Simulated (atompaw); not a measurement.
Scattering properties, PAW (atompaw) potential for palladium

atompaw 4.2.0.5 input, output lines left out:

```
Pd 46
GGA-PBE scalarrelativistic loggrid 1500 logderivrange -3 5 201
5 5 4 0 0 0
5 0 0
5 1 0
4 2 9
0 0 0
c
c
c
c
v
c
c
c
v
c
v
2
3.00 2.65 2.95 2.10
y
0.6
n
y
3.35
n
y
0.25
n
bloechl gaussian
3 -0.5 ultrasoft
```

The phase is arctan(r·u′/u) with u = r·R(r), unwrapped; energies in Ry, scanned from -3 to 5 Ry. A pole is an energy at which the radial function vanishes at the test radius. The pseudo phase is shifted by a multiple of π to meet the all-electron one at the reference energy, and phase errors are pseudo minus all-electron; the curves can meet again beyond the range given. Levels narrower than the energy grid can be missing from the lists of poles.

| channel | radius (bohr) | reference energy (Ry) | poles, all-electron | poles, pseudo | unbroken range about the reference energy with phases within 0.05 rad | phase error 1 Ry above the reference energy (rad) |
| --- | --- | --- | --- | --- | --- | --- |
| s | 3.02 | -0.81 | 0.32 | 0.32, 3.58 | below 2.4 | -0.000 |
| p | 3.02 | -0.46 | 1.29 | 1.28 | below 4.2 | -0.001 |
| d | 3.02 | -1.07 | -0.96, 3.14 | -0.96, 3.31 | below 4.5 | +0.000 |

Phases in the p channel:

```json
{"E (Ry)": "-3.00", "all-electron": "1.347", "pseudo": "1.345"}
{"E (Ry)": "-2.76", "all-electron": "1.333", "pseudo": "1.332"}
{"E (Ry)": "-2.52", "all-electron": "1.317", "pseudo": "1.315"}
{"E (Ry)": "-2.28", "all-electron": "1.297", "pseudo": "1.296"}
{"E (Ry)": "-2.04", "all-electron": "1.272", "pseudo": "1.271"}
{"E (Ry)": "-1.80", "all-electron": "1.240", "pseudo": "1.238"}
{"E (Ry)": "-1.56", "all-electron": "1.196", "pseudo": "1.195"}
{"E (Ry)": "-1.32", "all-electron": "1.133", "pseudo": "1.132"}
{"E (Ry)": "-1.08", "all-electron": "1.034", "pseudo": "1.033"}
{"E (Ry)": "-0.84", "all-electron": "0.860", "pseudo": "0.859"}
{"E (Ry)": "-0.60", "all-electron": "0.506", "pseudo": "0.506"}
{"E (Ry)": "-0.36", "all-electron": "-0.173", "pseudo": "-0.173"}
{"E (Ry)": "-0.12", "all-electron": "-0.828", "pseudo": "-0.829"}
{"E (Ry)": "0.12", "all-electron": "-1.160", "pseudo": "-1.161"}
{"E (Ry)": "0.36", "all-electron": "-1.327", "pseudo": "-1.329"}
{"E (Ry)": "0.60", "all-electron": "-1.425", "pseudo": "-1.426"}
{"E (Ry)": "0.84", "all-electron": "-1.490", "pseudo": "-1.491"}
{"E (Ry)": "1.08", "all-electron": "-1.538", "pseudo": "-1.539"}
{"E (Ry)": "1.32", "all-electron": "-1.576", "pseudo": "-1.577"}
{"E (Ry)": "1.56", "all-electron": "-1.609", "pseudo": "-1.610"}
{"E (Ry)": "1.80", "all-electron": "-1.639", "pseudo": "-1.640"}
{"E (Ry)": "2.04", "all-electron": "-1.668", "pseudo": "-1.669"}
{"E (Ry)": "2.28", "all-electron": "-1.698", "pseudo": "-1.700"}
{"E (Ry)": "2.52", "all-electron": "-1.732", "pseudo": "-1.733"}
{"E (Ry)": "2.76", "all-electron": "-1.772", "pseudo": "-1.773"}
{"E (Ry)": "3.00", "all-electron": "-1.824", "pseudo": "-1.824"}
{"E (Ry)": "3.24", "all-electron": "-1.895", "pseudo": "-1.895"}
{"E (Ry)": "3.48", "all-electron": "-2.005", "pseudo": "-2.005"}
{"E (Ry)": "3.72", "all-electron": "-2.199", "pseudo": "-2.201"}
{"E (Ry)": "3.96", "all-electron": "-2.594", "pseudo": "-2.612"}
{"E (Ry)": "4.20", "all-electron": "-3.308", "pseudo": "-3.361"}
{"E (Ry)": "4.44", "all-electron": "-3.914", "pseudo": "-3.966"}
{"E (Ry)": "4.68", "all-electron": "-4.213", "pseudo": "-4.254"}
{"E (Ry)": "4.92", "all-electron": "-4.365", "pseudo": "-4.400"}
```

Run time: the atompaw run behind this took 2 s on one thread (processor not recorded).
